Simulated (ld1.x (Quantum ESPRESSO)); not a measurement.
**Cutoff test, Mo, TM**

```
Element                 : molybdenum
Generator               : ld1.x (Quantum ESPRESSO) 7.5
Type                    : norm-conserving Troullier–Martins (Kleinman–Bylander form)
Functional              : PBE
Relativity              : scalar-relativistic
Frozen core             : [Kr]
Valence charge          : 6
Reference configuration : 4d5 5s1 5p0
Partial waves           : 5s (bound): rc 3.10 bohr; 5p (bound, empty): rc 2.90 bohr; 4d (bound): rc 1.35 bohr
Local potential         : the d channel
Core correction         : Bessel-smoothed model core inside 1.05 bohr
```

The pseudo-atom Hamiltonian at the reference potential is diagonalised in spherical Bessel functions j_l(qr) that vanish at 20 bohr, with q² up to the cutoff. All-electron valence levels (Ry): 5s -0.3003, 5p -0.0767, 4d -0.2758.

**Question.** How do the lowest levels (Ry) of each channel move with the cutoff, and are there ghosts?

**Answer.**

```
cutoff (Ry)     s #1     s #2    s #3     p #1     p #2    p #3     d #1    d #2    f #1    f #2  Σ f·Δε (mRy)
          8  -3.6587  -0.2983  0.0061  -0.0768   0.0505  0.1740   0.0091  0.0765  0.1049  0.2240        1426.4
         15  -5.8449  -0.3003  0.0060  -0.9499  -0.0766  0.0505  -0.1130  0.0588  0.1049  0.2240         813.8
         25  -6.5429  -0.3003  0.0060  -1.5544  -0.0766  0.0504  -0.2329  0.0551  0.1049  0.2240         214.5
         40  -6.6659  -0.3003  0.0060  -1.7260  -0.0766  0.0504  -0.2723  0.0543  0.1049  0.2240          17.4
         55  -6.6689  -0.3003  0.0060  -1.7409  -0.0766  0.0504  -0.2755  0.0543  0.1049  0.2240           1.5
         80  -6.6692  -0.3003  0.0060  -1.7416  -0.0766  0.0504  -0.2758  0.0543  0.1049  0.2240           0.1
        400  -6.6696  -0.3003  0.0060  -1.7418  -0.0766  0.0504  -0.2758  0.0543  0.1049  0.2240           0.0
```

Result: ghost states, extra bound levels that the all-electron valence spectrum of the same l lacks: s at -90.7 eV, p at -23.7 eV (a true bound ghost makes a file unfit for plane-wave use); 10 mRy is reached at 45 Ry and 1 mRy at 60 Ry.

Its largest configuration-test error is -397 meV.

The calculation behind this needed 1.1 s of wall time on one thread (processor not recorded).
